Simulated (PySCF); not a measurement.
CH9ClOSi3, SMILES C[SiH2]O[Si@H]([SiH3])Cl. Atoms are numbered in the order given.

```xyz
15

C     -3.4280     1.1703     0.2868
Si    -1.9990     0.2649    -0.5168
O     -0.8138     0.0143     0.6651
Si     0.8156    -0.3232     0.7381
Si     2.0946     1.4007    -0.2225
Cl     1.2403    -2.0417    -0.3844
H     -3.8476     0.5771     1.1239
H     -4.2367     1.3472    -0.4518
H     -3.1006     2.1515     0.6851
H     -2.4375    -1.0662    -1.0611
H     -1.4051     1.0807    -1.6369
H      1.1440    -0.6240     2.1695
H      3.5581     1.0701    -0.1087
H      1.7290     1.5294    -1.6760
H      1.8324     2.7141     0.4667
```

Geometry optimised at PBE-D3(BJ)/def2-SVP. The structure was generated by enumeration; whether it is a known compound was not checked. The values are those of a single conformer.

Level of theory: CAM-B3LYP/def2-TZVP (PySCF).

ESP charges are fitted to the potential on shells at 1.4 to 2.0 van der Waals radii. Atomic charges (e):

| atom | Mulliken | ESP fit | meta-Löwdin | IAO |
|---|---|---|---|---|
| C1 | -0.47 | -0.74 | -0.59 | -0.73 |
| Si2 | [?] | 0.71 | 0.90 | 1.04 |
| O3 | -0.42 | -0.34 | -0.83 | -0.88 |
| Si4 | 0.47 | 0.24 | 0.84 | 0.92 |
| Si5 | [?] | 0.10 | 0.21 | 0.30 |
| Cl6 | [?] | -0.17 | -0.33 | -0.35 |
| H7 | [?] | 0.19 | 0.13 | 0.16 |
| H8 | [?] | 0.19 | 0.13 | 0.16 |
| H9 | [?] | 0.19 | 0.13 | 0.16 |
| H10 | -0.05 | -0.14 | -0.12 | -0.16 |
| H11 | -0.06 | -0.14 | -0.13 | -0.17 |
| H12 | -0.03 | -0.01 | -0.10 | -0.13 |
| H13 | [?] | -0.03 | -0.07 | -0.10 |
| H14 | [?] | -0.03 | -0.07 | -0.10 |
| H15 | [?] | -0.03 | -0.08 | -0.11 |

**Question.** Complete the blanks. (Estimate from the structure and the level; the computed values follow.)

**Answer.** 
- Si2, Mulliken: 0.43
- Si5, Mulliken: 0.08
- Cl6, Mulliken: -0.25
- H7, Mulliken: 0.14
- H8, Mulliken: 0.13
- H9, Mulliken: 0.13
- H13, Mulliken: -0.03
- H14, Mulliken: -0.02
- H15, Mulliken: -0.03

Computed Mayer and Wiberg (Löwdin basis) orders of the bonds:
| bond | Mayer | Wiberg |
|---|---|---|
| C1–Si2 | 1.01 | 1.25 |
| Si2–O3 | 1.03 | 1.47 |
| O3–Si4 | 1.16 | 1.59 |
| Si4–Si5 | 0.93 | 1.11 |
| Si4–Cl6 | 1.12 | 1.74 |
| C1–H7 | 0.95 | 0.90 |
| C1–H8 | 0.95 | 0.90 |
| C1–H9 | 0.95 | 0.90 |
| Si2–H10 | 0.96 | 0.93 |
| Si2–H11 | 0.95 | 0.93 |
| Si4–H12 | 0.93 | 0.93 |
| Si5–H13 | 0.95 | 0.96 |
| Si5–H14 | 0.95 | 0.96 |
| Si5–H15 | 0.95 | 0.96 |
